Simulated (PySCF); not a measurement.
A GIAO shielding run with PySCF 2.14.0 with density-fitted response routines (density fitting, non-relativistic, gas phase) on `C#CC(=C=S)[SiH2]N(C)C`, C6H9NSSi:

```
$ OMP_NUM_THREADS=1 python probes_run.py task.json out

{"job": {"kind": "nmr", "xc": "PBE0", "basis": "pcSseg-1"}, "charge": 0, "multiplicity": 1}
C      3.468214    -1.493188    -0.675491
C      2.690705    -0.595630    -0.491284
C      1.738689     0.410843    -0.294825
C      1.886357     1.504011     0.385868
S      1.860821     2.857231     1.161474
Si     0.036345     0.180249    -1.142772
N     -1.124867     0.153554     0.117616
C     -0.898875    -0.493544     1.389901
C     -2.529135     0.317981    -0.168023
H      4.170595    -2.255428    -0.831303
H     -0.291430     1.336595    -1.976793
H      0.206154    -1.038027    -1.950346
H      0.167857    -0.566774     1.584469
H     -1.330345    -1.500531     1.412700
H     -1.361633     0.094876     2.186481
H     -3.036055    -0.648890    -0.263716
H     -3.007077     0.875779     0.641192
H     -2.655079     0.867210    -1.096807
```

Hardware: 1 thread of an Arm Neoverse V1, shared host. The job also computes population analyses, field gradients.

**Question.** How large is the calculation?

**Answer.** 82 electrons, 212 basis functions and 1138 auxiliary functions.

**Question.** How long does it take, and how much memory does it need?

**Answer.** 62 s of wall time, with 15 SCF cycles and 5 response iterations; peak memory 0.96 GiB. Times on a shared host scatter by some tens of per cent.
